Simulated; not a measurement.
Values are calculated unless marked as measured or tabulated.
Er3+, 65 electrons, occupied as [Xe] 4f(up 5.875, down 5.125) (fractional occupations, a model configuration). Level of theory: scalar-relativistic Kohn-Sham, r2SCAN, spin-polarised, spherical densities, finite nucleus; meta-GGA in the generalised Kohn-Sham scheme; Fermi nuclear charge, rms radius 5.2516 fm (a radial shooting solver on a logarithmic mesh with Libxc functionals).

Normalised radial functions P(r) = r R(r), r in bohr:

r           5s up  5s down   4f up
0.001479   0.0677   0.0674  0.0000
0.001942   0.0827   0.0824  0.0000
0.002569   0.1004   0.0999  0.0000
0.003399   0.1197   0.1192  0.0000
0.004462   0.1388   0.1382  0.0000
0.005904   0.1563   0.1556  0.0000
0.007812   0.1675   0.1668  0.0000
0.01025    0.1664   0.1657  0.0001
0.01357    0.1451   0.1445  0.0001
0.01795    0.0952   0.0948  0.0004
0.02356    0.0149   0.0148  0.0011
0.03117   -0.0946  -0.0942  0.0028
0.04125   -0.2052  -0.2043  0.0073
0.05414   -0.2654  -0.2643  0.0177
0.07164   -0.2169  -0.2160  0.0417
0.09478   -0.0261  -0.0260  0.0923
0.1244     0.2318   0.2309  0.1850
0.1646     0.3851   0.3835  0.3446
0.2178     0.2256   0.2246  0.5734
0.2859    -0.2006  -0.1998  0.8314
0.3783    -0.5521  -0.5499  1.0602
0.5005    -0.3934  -0.3922  1.1579
0.657      0.2303   0.2286  1.0825
0.8692     0.8697   0.8663  0.8750
1.15       1.0627   1.0615  0.6195
1.51       0.8093   0.8112  0.3899
1.997      0.4044   0.4074  0.2069
2.643      0.1269   0.1286  0.0891
3.469      0.0238   0.0243  0.0299
4.59       0.0021   0.0022  0.0065

5s up: eigenvalue -83.662 eV, 4 radial nodes at r = 0.0246, 0.0975, 0.254, 0.601 bohr, <r> = 1.23 bohr, 90 % of the charge inside 1.77 bohr. 5s down: eigenvalue -83.270 eV, 4 radial nodes at r = 0.0246, 0.0975, 0.254, 0.601 bohr, <r> = 1.23 bohr, 90 % of the charge inside 1.78 bohr. 4f up: eigenvalue -35.663 eV, 0 radial nodes, <r> = 0.762 bohr, 90 % of the charge inside 1.30 bohr.

The run behind this took 0.43 s of wall time on one thread (processor not recorded).
